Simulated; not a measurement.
Input (PBE0/def2-TZVP):

Input:
```yaml
crystal:
  periodic: [false, false, false]
  atoms:
    - {symbol: Hg, position_ang: [0.00000000, 0.00000000, 0.00000000]}
    - {symbol: Cl, position_ang: [0.00000000, 0.00000000, 2.27953453]}
    - {symbol: Cl, position_ang: [-0.00000000, -0.00000000, -2.27953453]}
basis:
  gaussian:
    orbitals: def2-TZVP
hamiltonian:
  xc: {name: PBE0}
total_charge: 1
magnetization: {spin_polarized: true, initial_magnetization: 1}
```

Output:

```
WARN dft: RAYON_NUM_THREADS=1 ignored (pool sized by the plan → 1); use --threads N
Functional definition: PBE0
integrals: 0.05 GiB planned
980 factors; their error is unknown
mean field: 0.60 GiB planned
mean field evaluation 1: about -29193.8420 eV, gradient 4.3e1 eV
mean field evaluation 2: about -29168.1132 eV, gradient 8.9e1 eV
mean field evaluation 4: about -29205.0825 eV, gradient 3.9e0 eV
mean field evaluation 8: about -29205.2786 eV, gradient 1.0e-1 eV
mean field evaluation 16: about -29205.2786 eV, gradient 3.1e-5 eV
mean field evaluation 32: about -29204.9597 eV, gradient 6.4e0 eV
mean field -29205.27863420 eV, -1073.2741937581 hartree, gradient 2.9e-5 eV, S^2 0.757148; 5 other end points of the search recorded, 0 dependent functions left out
reference -29205.27866211 eV, -1073.2741947837 hartree; 27, 26 occupied and 90, 91 virtual orbitals, 980 factors
Total energy: -29205.27866211 eV, -1073.2741947837 hartree
```
